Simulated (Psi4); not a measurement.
The aim was a calculation of gold atom (Au), doublet (core potentials on Au) with HF/def2-SVP in Psi4.

The Psi4 input:
```
memory 2 GB

molecule {
0 2
  Au    0.00000000    0.00000000    0.00000000
}

set basis 6-311g**
set reference uhf

energy('scf')
print_variables()
```

The log (banner, timings and long lists left out):

```
Traceback (most recent call last):
  File "psi4", line 375, in <module>
  File "<string>", line 22, in <module>
  File "site-packages/psi4/driver/driver.py", line 533, in energy
  File "site-packages/psi4/driver/procrouting/proc.py", line 2760, in run_scf
  File "site-packages/psi4/driver/procrouting/proc.py", line 1934, in scf_helper
  File "site-packages/psi4/driver/p4util/python_helpers.py", line 229, in _core_wavefunction_build
  File "site-packages/psi4/driver/p4util/python_helpers.py", line 169, in _pybuild_basis
  File "site-packages/psi4/driver/qcdb/libmintsbasisset.py", line 722, in pyconstruct
  File "site-packages/psi4/driver/qcdb/libmintsbasisset.py", line 976, in construct

psi4.driver.qcdb.exceptions.BasisSetNotFound: BasisSet::construct: Unable to find a basis set for atom 1 for key BASIS among:
  Shell Entries: ['AU']
  Basis Sets: [('6-311G**', '6-311G**', None)]
  File Path: tmpu54ry877, tmpu54ry877, basis
  Input Blocks:

Printing out the relevant lines from the Psithon --> Python processed input file:
      Au    0.00000000    0.00000000    0.00000000
    """)
    core.IO.set_default_namespace("")
    core.set_global_option("BASIS", "6-311g**")
    core.set_global_option("REFERENCE", "uhf")
--> energy('scf')
    print_variables()

!----------------------------------------------------------------------------------!
!                                                                                  !
!  BasisSet::construct: Unable to find a basis set for atom 1 for key BASIS among: !
!   Shell Entries: ['AU']                                                          !
!   Basis Sets: [('6-311G**', '6-311G**', None)]                                   !
!   File Path: tmpu54ry877, !
!     tmpu54ry877,          !
!     basis                                          !
!   Input Blocks:                                                                  !
!                                                                                  !
!----------------------------------------------------------------------------------!

QcdbException BasisSetNotFound: BasisSet::construct: Unable to find a basis set for atom 1 for key BASIS among:
  Shell Entries: ['AU']
  Basis Sets: [('6-311G**', '6-311G**', None)]
  File Path: tmpu54ry877, tmpu54ry877, basis
  Input Blocks:
```

Problem. Why isn't this the intended calculation, and what should change?

Solution. 6-311G** has no functions for one of the elements. The program stops before any SCF cycle: `psi4.driver.qcdb.exceptions.BasisSetNotFound: BasisSet::construct: Unable to find a basis set for atom 1 for key BASIS among:`. Mend: use a set that covers all elements, such as def2-SVP.
```diff
-set basis 6-311g**
+set basis def2-svp
 set reference uhf
```
The mended run converges to -134.78515 Eh.
